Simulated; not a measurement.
Mulliken charges of C₂F₂N₂O₂Sn, SMILES `O=C=[N][Sn]([F])([F])[N]=C=O` from PBE/def2-TZVPP (PBE0-D4/def2-TZVP geometry).

```json
{"atom": "O1", "x (Å)": "3.775", "y (Å)": "-0.177", "z (Å)": "-1.245", "charge (e)": "-0.128"}
{"atom": "C2", "x (Å)": "2.724", "y (Å)": "-0.331", "z (Å)": "-0.785", "charge (e)": "0.174"}
{"atom": "N3", "x (Å)": "1.657", "y (Å)": "-0.574", "z (Å)": "-0.269", "charge (e)": "-0.336"}
{"atom": "Sn4", "x (Å)": "-0.078", "y (Å)": "0.341", "z (Å)": "-0.174", "charge (e)": "1.379"}
{"atom": "F5", "x (Å)": "-0.774", "y (Å)": "0.617", "z (Å)": "-1.908", "charge (e)": "-0.398"}
{"atom": "F6", "x (Å)": "0.121", "y (Å)": "2.058", "z (Å)": "0.588", "charge (e)": "-0.398"}
{"atom": "N7", "x (Å)": "-1.314", "y (Å)": "-0.746", "z (Å)": "0.896", "charge (e)": "-0.336"}
{"atom": "C8", "x (Å)": "-2.465", "y (Å)": "-0.632", "z (Å)": "1.250", "charge (e)": "0.174"}
{"atom": "O9", "x (Å)": "-3.558", "y (Å)": "-0.602", "z (Å)": "1.631", "charge (e)": "-0.128"}
```

By hand: the dipole of these point charges (1 e Å = 4.8032 D).

Σ q r = (0.054, -0.219, 0.106) e Å, of length 0.249 e Å = 1.20 D.

How does the dipole of the full density compare? (Estimate.)

The program gave: (0.044, -0.176, 0.086) e Å, 0.96 D; the point charges give 1.25 times that, at 0° from its direction.

Point charges leave out the atoms' own dipoles, such as those of lone pairs, and Mulliken's split depends on the basis, so the two needn't agree.

Wall-clock times of runs on this molecule (9 atoms): PBE0-D4/def2-TZVPP single point, 3.3 s; PBE0-D4/def2-TZVP vibrational analysis, 3.1 min. They ran on 8 threads of Arm Neoverse V2. The hosts were shared, and the program was a development build.
